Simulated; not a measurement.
Consider the substitution at a C–Si bond: `C[Si](C)(S)Cl` + `[SiH3][GeH2][SH]` → `C[S][GeH2][SiH3]` + `C[SiH](S)Cl`.

Isolated molecules relaxed with PBE0-D4/def2-TZVP; ΔE leaves out vibrations. CCSD(T)/CBS adds triple-zeta CCSD(T) − MP2 to the extrapolated MP2 energy (def2 sets, frozen cores). Functionals use def2-TZVPP. B3LYP here is the variant with VWN-RPA as its local correlation; programs differ in this. For Ge outer-core shells are correlated without core-valence functions, which leaves a few kJ/mol of doubt a bond. Scalar relativity is left out up to krypton. One conformer a species, not always the lowest.

| level | ΔE (kJ/mol) | difference from CCSD(T)/CBS |
| --- | --- | --- |
| PBE-D4 | 60.8 | -2.9 |
| PBE0-D4 | 64.0 | 0.3 |
| B3LYP-D4 | 62.7 | -1.0 |
| ωB97X-V | 64.1 | 0.4 |
| B2PLYP | 63.2 | -0.5 |
| PBE | 59.9 | -3.8 |
| r2SCAN | 65.8 | 2.1 |
| PBE0 | 63.1 | -0.6 |
| HF/def2-TZVPP | 63.0 | -0.7 |
| MP2/def2-TZVPP | 66.7 | 3.0 |
| SCS-MP2/def2-TZVPP | 63.5 | -0.2 |
| CCSD(T)/def2-TZVPP | 65.5 | 1.8 |
| HF/def2-QZVPP | 62.9 | -0.8 |
| HF/CBS(def2) | 62.9 | -0.8 |
| MP2/CBS(def2) | 65.0 | 1.3 |
| CCSD/CBS(def2) | 64.6 | 0.9 |
| CCSD(T)/CBS | 63.7 | 0 |

Largest T1 diagnostic among the species: 0.012.

From PBE to PBE0 (25 % exact exchange), in def2-TZVPP and without D4, ΔE moves by +3.2 kJ/mol.

CCSD(T)/CBS has its own doubt, a few kJ/mol and more with outer-core shells, so smaller differences from it don't rank the levels.

Wall-clock times of runs on species here (9 to 12 atoms): PBE-D4/def2-TZVPP single point (4 runs), 2.7 to 3.6 s each; B3LYP-D4/def2-TZVPP single point (4 runs), 6 to 7 s each; MP2/def2-QZVPP single point (4 runs), 22 to 37 s each; PBE0-D4/def2-TZVP vibrational analysis (3 runs), 2.1 to 3 min each. They ran on 2 to 4 threads of various AMD EPYC and Intel Xeon processors (where recorded). Some hosts were shared, so the times are rough. The program was a development build.
